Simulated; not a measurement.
The gradient vanishes at this geometry of [WH5]+.

```xyz
6

W      0.0000     0.0000     0.2971
H      0.0000     0.0000     1.9802
H      1.4311     0.0000    -0.5694
H      0.0000     1.4311    -0.5694
H     -1.4311     0.0000    -0.5694
H      0.0000    -1.4311    -0.5694
```
Charge +1, spin multiplicity 1.

Problem. Minimum or saddle, according to MP2/def2-TZVP with def2 ECPs, restricted, no frozen orbitals as run?

Solution. Saddle of order 2, 326i, 326i cm⁻¹. Harmonic wavenumbers (cm⁻¹): 326i, 326i, 556, 993, 999, 999, 1063, 2112, 2151, 2160, 2165, 2165. The lowest imaginary mode moves mainly H4, H6. Stepping along it and relaxing lowers the energy by 3.28 kcal/mol: the bonds are kept, in a shape that is five-coordinate with largest angles of 120° and 120° (that point against this one: sorted bond angles differing by up to 32°), and the point group is then C2v (minimum). Another start of this set ends 6.13 kcal/mol lower than the final point (five-coordinate with largest angles of 113° and 113°; that end against this one: sorted bond angles differing by up to 50°; C4v). Spin–orbit coupling is left out, which matters for heavy atoms.
